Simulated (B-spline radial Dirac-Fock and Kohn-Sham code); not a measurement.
Two-hole binding energies of Pu

System: the Pu atom, 1s2 2s2 2p6 3s2 3p6 3d10 4s2 4p6 4d10 4f14 5s2 5p6 5d10 5f5 6s2 6p6 6d1 7s2 (an excited configuration).

The run's input, task.json:

```json
{"items": [{
  "Z": 94,
  "q": 0,
  "cfg": [[1, 0, 2], [2, 0, 2], [2, 1, 6], [3, 0, 2], [3, 1, 6], [3, 2, 10], [4, 0, 2], [4, 1, 6], [4, 2, 10], [4, 3, 14], [5, 0, 2], [5, 1, 6], [5, 2, 10], [5, 3, 5], [6, 0, 2], [6, 1, 6], [6, 2, 1], [7, 0, 2]],
  "A": 244,
  "rrms": 5.8948,
  "do": ["binding", "quiet", "double"]
}]}
```

Run with: `python xray_run.py task.json out`

Calculated with a radial B-spline solver, using ΔSCF Dirac-Fock with Breit, self-energy and vacuum polarisation, finite nucleus, configuration average. U is the two-hole binding energy less the two single-hole energies, the effective repulsion of the holes after relaxation. Each two-hole energy is an average over J within one jj subconfiguration.

```
          holes  E(a) (eV)  E(b) (eV)  E(ab) (eV)  U (eV)
           1s⁻²   121788.9   121788.9    245684.7  2106.9
   1s⁻¹ 2p1/2⁻¹   121788.9    22274.4    144713.1   649.8
   1s⁻¹ 3p1/2⁻¹   121788.9     5565.9    127549.6   194.9
   1s⁻¹ 3d5/2⁻¹   121788.9     3787.4    125710.1   133.8
           2s⁻²    23121.3    23121.3     46572.0   329.5
        2p1/2⁻²    22274.4    22274.4           ?       ?
   2p1/2⁻¹ 3s⁻¹    22274.4     5949.1     28357.9   134.5
   2s⁻¹ 3p3/2⁻¹    23121.3     4581.9     27824.8   121.6
2p1/2⁻¹ 3p3/2⁻¹    22274.4     4581.9     26985.3   129.0
2p1/2⁻¹ 3d3/2⁻¹    22274.4     3982.1     26395.0   138.5
2p3/2⁻¹ 3p1/2⁻¹    18064.0     5565.9     23771.7   141.8
2p3/2⁻¹ 3d3/2⁻¹    18064.0     3982.1     22186.9   140.7
        3p3/2⁻²     4581.9     4581.9      9248.4    84.5
4d3/2⁻¹ 4d5/2⁻¹      861.3      813.5      1710.8    36.0
```

**Question.** Give the missing two-hole energy and U.

**Answer.** E(ab) = 44990.1 eV and U = 441.4 eV.
